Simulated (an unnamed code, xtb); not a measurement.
## Two isomers of C6H4N2

Structure I: `C=CC=C(C#N)C#N`, a singlet. Structure II: `N#Cc1ccncc1`, a singlet. Both are isolated molecules in the gas phase, relaxed with r2SCAN-D4/def2-SVP; the shapes shown needn't be the lowest conformers.

I (Å):

```xyz
12

C     0.5344    1.6519   -0.9323
C    -0.0354    0.9408    0.0637
C     0.1678    1.2630    1.4494
C    -0.3870    0.5741    2.4997
C    -0.1336    0.9614    3.8520
C    -1.2393   -0.5567    2.2917
N     0.0770    1.2823    4.9527
N    -1.9314   -1.4756    2.1046
H     0.3699    1.3938   -1.9815
H     1.1802    2.5105   -0.7200
H    -0.6794    0.0838   -0.1672
H     0.8088    2.1166    1.6941
```

II (Å):

```xyz
12

C    -2.2610    1.6395    1.4007
C    -0.9073    1.1810    1.3132
C    -0.0431    1.6807    0.3237
C     1.2657    1.1951    0.2892
C     0.9141   -0.1854    2.0791
C    -0.4146    0.2220    2.2151
N    -3.3622    2.0126    1.4718
N     1.7426    0.2839    1.1420
H    -0.3892    2.4268   -0.3951
H     1.9645    1.5654   -0.4713
H     1.3282   -0.9325    2.7676
H    -1.0557   -0.1899    2.9977
```

**Question.** Estimate which is lower in electronic energy at CCSD(T)/def2-SVP + ΔMP2/def2-TZVPP, and by roughly how much.

**Answer.** The CCSD(T)/def2-SVP + ΔMP2/def2-TZVPP calculation puts structure II lower, by 120.9 kJ/mol.

The same difference at several levels:

```tsv
level	geometry	E(II) − E(I) (kJ/mol)	departure from the last row (kJ/mol)	job, with rough time for the two
GFN2-xTB	GFN2-xTB	−201.9	−81.0	optimisation
HF/STO-3G	GFN2-xTB	−180.1	−59.2	single point, 0.34 s
r2SCAN-D4/def2-SVP//GFN2-xTB	GFN2-xTB	−162.6	−41.7	single point, 3.2 s
r2SCAN-D4/def2-SVP	r2SCAN-D4/def2-SVP	−159.9	−38.9	optimisation, 26 s
HF/def2-SVP	r2SCAN-D4/def2-SVP	−128.2	−7.2	part of the CCSD(T) run
MP2/def2-SVP	r2SCAN-D4/def2-SVP	−136.2	−15.3	part of the CCSD(T) run
CCSD(T)/def2-SVP	r2SCAN-D4/def2-SVP	−119.2	+1.8	single point
CCSD(T)/def2-SVP + ΔMP2/def2-TZVPP	r2SCAN-D4/def2-SVP	−120.9		single point, 55 s
```

As drawn, II has 4 C∷C, 2 C∷N in place of 2 C=C, 2 C–C, 1 C≡N (∷ is an aromatic bond). Structure I has no ring, II a 6-membered ring (with an aromatic ring).

None of the levels shown reverses the order. The largest departure from CCSD(T)/def2-SVP + ΔMP2/def2-TZVPP is that of GFN2-xTB, 81.0 kJ/mol. The last row adds to CCSD(T) the change of the MP2 difference between the two basis sets, here −1.8 kJ/mol.

With thermal terms from frequencies at re-optimised GFN2-xTB minima (ideal gas, soft modes damped towards free rotors, one conformer each, 298.15 K, 1 atm): the zero-point term adds +8.9 kJ/mol; ΔH is −116.7 and ΔG −103.9 kJ/mol.

The correlated steps freeze 8 core orbitals. Programs: unnamed code, xtb 6.7.1; the last row on 4 threads of Arm Neoverse V1 on a shared host.
